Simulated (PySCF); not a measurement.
C₅H₆O₃Si.
Structure used (GFN2-xTB), in Å, numbered top down from 1:
```xyz
15
C5H6O3Si angstrom
O      0.5878    1.6385    0.8591
C      1.4096    0.9596    0.2917
C      1.0119   -0.2739   -0.4429
C      0.3092   -1.2377    0.5163
C     -0.9516   -0.5789    1.0627
O     -1.4109   -0.8495    2.1414
Si    -1.6195    0.6517   -0.2579
C     -0.0847    0.2976   -1.3763
O      0.0881    0.4661   -2.5478
H      2.4707    1.2519    0.2601
H      1.8377   -0.7322   -0.9885
H     -0.0097   -2.1287   -0.0321
H      0.9675   -1.5560    1.3267
H     -2.7757    0.0643   -0.9445
H     -1.8346    2.0353    0.1101
```

NICS = −σ at a ghost point: NICS(0) at the centroid of the ring atoms, NICS(1) 1 Å to either side along the normal of their mean plane, zz for the tensor component along that normal. Level: GIAO PBE0/pcSseg-1 (PySCF, non-relativistic, gas phase) on the GFN2-xTB geometry, one conformer.

Ring bond lengths (Å), with Mayer bond orders in brackets: C3–C4 1.531 (0.98), C4–C5 1.524 (0.91), C5–Si7 1.925 (0.83), Si7–C8 1.932 (0.81), C8–C3 1.549 (0.85).

**Question.** Give the NICS values of each ring in ppm.

**Answer.** 
| ring | type | NICS(0) | NICS(1), two faces | NICS(1)zz, two faces | rms pucker (Å) | centre to ring atoms, mean (Å) |
| --- | --- | --- | --- | --- | --- | --- |
| C3–C4–C5–Si7–C8 | 5-membered ring with Si; formal bonds all single | 7.6 | -0.6 / 2.3 | -2.4 / -4.4 | 0.19 | 1.41 |

**Question.** What can be read from them?

**Answer.** 
- C3–C4–C5–Si7–C8: mean NICS(1)zz -3.4 ppm, shielded. C3, C4, Si7 have four or more neighbours, and the NICS criterion for π rings isn't applied. NICS(0) lies 7 ppm above the mean NICS(1).

The PBE0/pcSseg-1 NMR shielding run behind this (15 atoms in its input) took 54 s of wall time on one thread of Intel Xeon at 2.7 GHz, with a peak memory of 0.85 GiB. The machine was shared with other jobs, which can slow a run.
